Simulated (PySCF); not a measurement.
C3H4B2Cl2.
SMILES with atom numbers: `[BH2:1][C@H:2]1[CH:3]=[C:4]1[B:5]([Cl:6])[Cl:7]` (hydrogens: H8, H9 on B1; H10 on C2; H11 on C3)

Method used: PBE0-D3(BJ)/def2-SVP geometry optimisation, gas phase (PySCF 2.14.0).

(1) List the bond lengths, angles and torsions at this level.

Answers

(1) 
```csv
bond,length (Å)
B1–C2,1.536
C2–C3,1.508
C3=C4,1.295
C4–B5,1.521
"B5–Cl6, B5–Cl7",1.748
C2–C4,1.572
"B1–H8, B1–H9",1.210
C2–H10,1.101
C3–H11,1.088
```

Bonds in one row agree within 0.01 Å and their mean is given. A selection of angles:
```csv
angle,degrees
C2–B1–H8,121.2
C2–B1–H9,119.1
H8–B1–H9,119.7
B1–C2–C3,122.4
B1–C2–C4,115.0
B1–C2–H10,119.2
C3–C2–C4,49.7
C3–C2–H10,115.4
C4–C2–H10,115.7
C2–C3–C4,67.7
C2–C3–H11,141.9
C4–C3–H11,150.2
C3–C4–B5,154.4
C2–C4–C3,62.6
C2–C4–B5,142.9
C4–B5–Cl6,119.9
Cl6–B5–Cl7,119.9
```

Dihedral angles: B1–C2–C3–C4 97° (anticlinal); C2–C3–C4–B5 177° (antiperiplanar); C3–C4–B5–Cl6 -171° (antiperiplanar); B1–C2–C4–C3 -112° (anticlinal).

The C–C distances run from 1.295 Å (C3=C4, drawn double) to 1.572 Å (C2–C4, drawn single), a spread of 0.277 Å. B1 (three-coordinate boron) is planar (angles 121.2°, 119.7° and 119.1°, sum 360.0°, 0.02 Å off the plane of its three neighbours). B5 (three-coordinate boron) is planar (angles 120.2°, 119.9° and 119.9°, sum 360.0°, 0.00 Å off the plane of its three neighbours). The 3-membered ring C2–C3–C4 has internal angles of 49.7° to 67.7°.

Point group: C1 (no symmetry element, even within 0.4 Å). PBE0-D3(BJ)/def2-SVP frequencies: not computed here. One conformer, not necessarily the lowest (H–B1–C2–C3 163° and -20°, C3–C4–B5–Cl6 -171°).

The PBE0-D3(BJ)/def2-SVP geometry optimisation behind this (11 atoms in its input) took 64 s on one thread of Arm Neoverse V1, with a peak memory of 0.52 GiB. The host was shared with other jobs, which can slow a run.
